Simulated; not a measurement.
`BB(C)F` + `CC(=N)C[SiH3]` → `BB(C)C[SiH3]` + `CC(=N)F`  (formal exchange of groups at a B–F bond)

Gas-phase electronic energies from the program, PBE0-D4/def2-TZVP geometries. CCSD(T)/CBS is the MP2 limit (def2-TZVPP, def2-QZVPP) plus CCSD(T) − MP2 in def2-TZVPP, frozen cores. One conformer a species, not always the lowest.

```
        species  CCSD(T)/CBS(def2) energy (Eh)
       `BB(C)F`                     -190.46407
`CC(=N)C[SiH3]`                     -463.34144
 `BB(C)C[SiH3]`                     -420.76376
      `CC(=N)F`                     -232.99347
```

Q: Work out ΔE.

A: ΔE = (-420.76376) + (-232.99347) − (-190.46407) − (-463.34144) = 0.04828 Eh = +30.3 kcal/mol.

Largest T1 diagnostic among the species: 0.012.

From PBE to PBE0 (25 % exact exchange), in def2-TZVPP and without D4, ΔE moves by +1.1 kcal/mol.

Wall-clock times of runs on species here: CCSD(T)/def2-TZVPP single point (4 runs), 40 s to 5.3 min each. They ran on 2 to 4 threads of various AMD EPYC and Arm Neoverse processors. Shared hosts; development build.
